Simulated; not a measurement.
Saddle point of C2H8BN, singlet (C₂H₈BN ([CH3][BH][NH][CH3]) → CH₅N ([CH3][NH2]) + CH₃B ([BH][CH2]) (still joined by a long B–N bond); bonds formed: N2–H5; bonds broken: C4–H5; bonds weakened to dative contacts: B1–N2), PBE0-D4/def2-TZVP structure:

```xyz
12
angstrom
B 0.1060 -0.3772 1.1003
N 0.0781 0.8237 0.1148
C -0.8460 0.8851 -1.0040
C 0.7283 -1.5110 0.4307
H 1.0897 -0.0376 0.1058
H -0.0057 -0.1589 2.2695
H 0.2346 1.7176 0.5553
H -0.8246 -0.0624 -1.5410
H -0.5617 1.6760 -1.7008
H -1.8757 1.0597 -0.6719
H 1.1612 -2.3355 0.9875
H 0.7158 -1.6795 -0.6462
```

Energies are electronic, without zero-point energy. Barriers and step energies count from the start structure reached by relaxing down the imaginary mode; all methods use the PBE0-D4 structures, on which another method's saddle can fall below an end. Basis: def2-TZVPP, with def2-QZVPP for the basis limit; cores frozen in the correlated methods. B3LYP uses VWN-RPA correlation. Extrapolation: Hartree–Fock as exp(−7.88 √X), correlation as X^−2.97.

| method | barrier (eV) | step energy (eV) |
| --- | --- | --- |
| SPW92 | 2.884 | 1.872 |
| PBE-D4 | 3.046 | 1.898 |
| BLYP-D4 | 3.191 | 1.908 |
| r2SCAN-D4 | 3.203 | 1.953 |
| B97M-V | 3.343 | 1.987 |
| PBE0-D4 | ? | 1.970 |
| B3LYP-D4 | ? | 1.971 |
| r2SCAN0-D4 | 3.327 | 1.998 |
| BHLYP-D4 | 3.574 | 2.053 |
| CAM-B3LYP-D4 | 3.407 | 2.016 |
| wB97X-V | 3.398 | 2.027 |
| wB97M-V | 3.327 | 1.955 |
| B2PLYP | ? | 1.965 |
| PBE-QIDH | 3.355 | 1.995 |
| RPA on PBE | 3.327 | 1.890 |
| HF | 3.980 | 2.155 |
| MP2 | 3.292 | 1.924 |
| CCSD | 3.481 | 1.949 |
| CCSD(T) | 3.363 | 1.899 |

Q: Fill in the withheld barriers. (To be estimated.)

A: By the calculation: PBE0-D4 3.237; B2PLYP 3.365; B3LYP-D4 3.338 eV. Each is the energy of the saddle less that of the start structure, by the same method.

For comparison, the barrier by CCSD(T) at an estimated basis limit (MP2 extrapolated from triple and quadruple zeta, plus CCSD(T) − MP2 in triple zeta) is 3.344 eV.

The T1 diagnostic stays at or below 0.012.

Labels in which every atom is bracketed show which atoms are joined, not bond orders.

For scale, one of the runs: CCSD(T)/def2-TZVPP, 236 basis functions, launched by `dft run in.yaml --threads 4 --pin off --events-out ev --progress --plain --max-ram 9574MiB`. The run took 92 s on 4 CPU threads of an Intel Xeon (shared host), with 4.5 GiB of host memory at its peak.
